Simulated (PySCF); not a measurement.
## Deprotonation sites of `CS(=O)(=O)C(F)(F)F` (C2H3F3O2S)

Molecule: `CS(=O)(=O)C(F)(F)F` (C2H3F3O2S). Optimised structure (Å), atoms numbered from 1:
```
C    -1.2717   -0.2070   -0.6868
S    -0.2085   -0.3651    0.7291
O    -0.7061    0.4762    1.8094
O     0.1229   -1.7686    0.9353
C     1.3613    0.4633    0.1071
F     2.2599    0.4422    1.0652
F     1.0971    1.7166   -0.2337
F     1.8229   -0.1811   -0.9547
H    -1.4339    0.8573   -0.8969
H    -2.2138   -0.6896   -0.3912
H    -0.8203   -0.7350   -1.5359
```

Energies: ωB97X-D3(BJ)/ma-def2-TZVP (PySCF, density fitting, integration grid level 2) on PBE0-D3(BJ)/ma-def2-SVP structures. The prefix ma- adds one diffuse s and one diffuse p function on all atoms but H. Zero-point and thermal terms (298.15 K, 1 bar) come from unscaled PBE0-D3(BJ)/ma-def2-SVP harmonic frequencies, with soft modes damped to free rotors in the entropy.

```jsonl
{"site": "C1 (methyl carbon)", "product": "[CH2-]S(=O)(=O)C(F)(F)F", "ΔH(acid) / kJ/mol": "1464", "ΔG(acid) / kJ/mol": "1434"}
```

ΔH and ΔG refer to AH → A⁻ + H⁺ in the gas phase. Sites whose products fell apart, merged with another or lost in a GFN2-xTB screen aren't listed.

In benzonitrile the product from C1 is solvated 187 kJ/mol more strongly than the parent (electrostatics only).

Measured values (NIST Chemistry WebBook, evaluated or the median of agreeing entries): deprotonation enthalpy (ΔH) 1452 kJ/mol (computed 1464, difference 12); gas-phase acidity (ΔG) 1422 kJ/mol (computed 1434, difference 12).

Hardware: 1 thread of AMD EPYC 7R13, shared with other jobs. Command: `OMP_NUM_THREADS=1 python redox_run.py task.json out`. Structures, frequencies and single points: 12 min.
